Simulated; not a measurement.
Trial structure: [GeH3]+ (intended: bonds Ge1–H2, Ge1–H3, Ge1–H4), every atom displaced at random, sigma 0.20 A.

```xyz
4

Ge    -0.1762     0.0007    -0.2120
H     -0.6085    -1.0057     0.2309
H     -0.7483     1.1651     0.0191
H      1.5329    -0.1601    -0.0380
```
Charge +1, spin multiplicity 1.

### Question
Describe the outcome of relaxing it with frozen-core CCSD(T)/def2-TZVP, restricted as run.

### Answer
After 5 energy evaluations the energy has fallen by 71.8 kcal/mol and the intended bonds are there. The end point (D3h): minimum.

Final geometry:
```xyz
4

Ge     0.0000     0.0000     0.0000
H     -0.7849    -1.2845     0.2019
H     -0.7282     1.3306    -0.0770
H      1.5129    -0.0461    -0.1249
```

Bonds are judged by distance (1.2 times the sum of covalent radii, 1.32 for bridging hydrogen, 1.5 where pieces are held stiffly; atoms across a flat four-ring of two O, N, S or halogen bridges, and doubly bridged s-block atoms, are not joined).
